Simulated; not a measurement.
The gradient vanishes at this geometry of TiF(OH)3.

```xyz
8

Ti     0.2383     0.0087     0.2003
F      1.2099     0.4805     1.6246
O      0.4379     1.2403    -1.1123
H      0.7281     2.1641    -1.0544
O     -1.4930    -0.1156     0.7191
H     -2.2968     0.2814     0.3507
O      0.7885    -1.5961    -0.4477
H      0.3868    -2.4633    -0.2800
```
Charge 0, spin multiplicity 1.

Task: Minimum or saddle, according to PBE/def2-TZVP, restricted?

Result: Minimum. Harmonic wavenumbers (cm⁻¹): 143, 159, 175, 184, 215, 232, 236, 273, 418, 437, 485, 671 (the lowest ones). Another start of this set ends 0.55 kcal/mol lower at this level (tetrahedral; that end against this one: another conformation, F–Ti–O–H torsions 119/120° against 21/99/128°; C3).
